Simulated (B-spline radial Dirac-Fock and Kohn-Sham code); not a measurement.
## Electron momentum distribution of Rf: Compton profiles

System: the free rutherfordium atom in the configuration [Rn] 5f14 6d2 7s1 7p1 (not the ground configuration).

The run's input, task.json:

```json
{"items": [{
  "Z": 104,
  "q": 0,
  "cfg": [[1, 0, 2], [2, 0, 2], [2, 1, 6], [3, 0, 2], [3, 1, 6], [3, 2, 10], [4, 0, 2], [4, 1, 6], [4, 2, 10], [4, 3, 14], [5, 0, 2], [5, 1, 6], [5, 2, 10], [5, 3, 14], [6, 0, 2], [6, 1, 6], [6, 2, 2], [7, 0, 1], [7, 1, 1]],
  "A": 267,
  "rrms": 5.9532,
  "do": ["scatter"],
  "s": [0.0, 0.05, 0.07, 0.09, 0.11, 0.14, 0.18, 0.22, 0.28, 0.36, 0.45, 0.57, 0.72, 0.91, 1.15, 1.45, 1.83, 2.32, 2.93, 3.7, 4.68, 5.92, 7.48],
  "pz": [0, 0.1, 0.14, 0.2, 0.28, 0.4, 0.57, 0.8, 1.1, 1.6, 2.3, 3.2, 4.5, 6.4, 9.1, 13.0, 18.0, 26.0, 36.0, 51.0, 73.0],
  "hv_scatter": [5000, 8047.8, 10000, 17479.3, 20000, 50000, 200000, 1000000]
}]}
```

Launch: `python xray_run.py task.json out`

Model: the impulse approximation on relativistic Hartree-Fock (Dirac-Fock) wave functions, averaged over the configuration. Program: a radial B-spline solver. pz is in atomic units of momentum; subshell profiles are per electron, for a selection of subshells; open shells are spread over both j values by their weights.

| pz | J total | J 2p1/2 | J 5f5/2 | J 6s1/2 | J 7p3/2 |
| --- | --- | --- | --- | --- | --- |
| 0 | 12.94 | 0.0103 | 0.122 | 0.435 | 1.48 |
| 0.1 | 12.78 | 0.0103 | 0.122 | 0.430 | 1.45 |
| 0.14 | 12.61 | 0.0103 | 0.122 | 0.426 | 1.39 |
| 0.2 | 12.25 | 0.0103 | 0.122 | 0.418 | 1.22 |
| 0.28 | 11.62 | 0.0103 | 0.122 | 0.402 | 0.873 |
| 0.4 | 10.71 | 0.0103 | 0.122 | 0.371 | 0.395 |
| 0.57 | 9.836 | 0.0103 | 0.122 | 0.316 | 0.0875 |
| 0.8 | 9.052 | 0.0103 | 0.122 | 0.234 | 0.0171 |
| 1.1 | 8.096 | 0.0103 | 0.121 | 0.140 | 0.0145 |
| 1.6 | 6.756 | 0.0103 | 0.118 | 0.0553 | 0.00677 |
| 2.3 | 5.652 | 0.0103 | 0.105 | 0.0367 | 0.00115 |
| 3.2 | 4.570 | 0.0103 | 0.0768 | 0.0297 | 0.000656 |
| 4.5 | 3.150 | 0.0103 | 0.0385 | 0.00905 | 0.000356 |
| 6.4 | 2.061 | 0.0103 | 0.0100 | 0.00460 | 7.45e-05 |
| 9.1 | 1.421 | 0.0103 | 0.00209 | 0.00204 | 5.57e-05 |
| 13 | 0.8415 | 0.0101 | 0.00176 | 0.000605 | 1.09e-05 |
| 18 | 0.4678 | 0.00974 | 0.000890 | 0.000348 | 7.32e-06 |
| 26 | 0.2182 | 0.00855 | 0.000173 | 6.01e-05 | 1.90e-06 |
| 36 | 0.1015 | 0.00649 | 2.19e-05 | 4.68e-05 | < 1e-6 |
| 51 | 0.04091 | 0.00368 | 1.44e-06 | 9.65e-06 | < 1e-6 |
| 73 | 0.01544 | 0.00144 | < 1e-6 | 1.75e-06 | < 1e-6 |

J(0) = 12.94. The 6p3/2 subshell gives the largest part, 11 %.

Mean momentum ⟨p⟩ by subshell (a.u.): 1s1/2 145, 2s1/2 51.2, 2p1/2 65.6, 2p3/2 47.8, 3s1/2 24.6, 3p1/2 29.2, 3p3/2 23.9, 3d3/2 28.7, 3d5/2 27.3, 4s1/2 13.2, 4p1/2 14.9, 4p3/2 12.8, 4d3/2 14.5, 4d5/2 13.9, 4f5/2 15.5, 4f7/2 15.2, 5s1/2 6.94, 5p1/2 7.51, 5p3/2 6.46, 5d3/2 6.70, 5d5/2 6.41, 5f5/2 5.59, 5f7/2 5.42, 6s1/2 2.95, 6p1/2 3.02, 6p3/2 2.36, 6d3/2 1.61, 6d5/2 1.49, 7s1/2 0.771, 7p1/2 0.604, 7p3/2 0.485.

Values without a named source are computed, but for edge energies of neutral atoms, which are taken from tables.
